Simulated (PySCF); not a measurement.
Starting geometry of a relaxation: TiC, multiplicity 3.

```xyz
2

Ti    -0.0125    -0.0005    -1.1776
C      0.0125     0.0005     1.1776
```
Charge 0, spin multiplicity 3.

Task: Describe the outcome of relaxing it with PBE0-D3(BJ)/def2-SVP, unrestricted, density fitting in PySCF.

Result: The optimiser reports convergence, but the SCF then moved to another state, on which the largest gradient component is 0.043 Eh/bohr. The end point is not a stationary point of that state (9 evaluations).
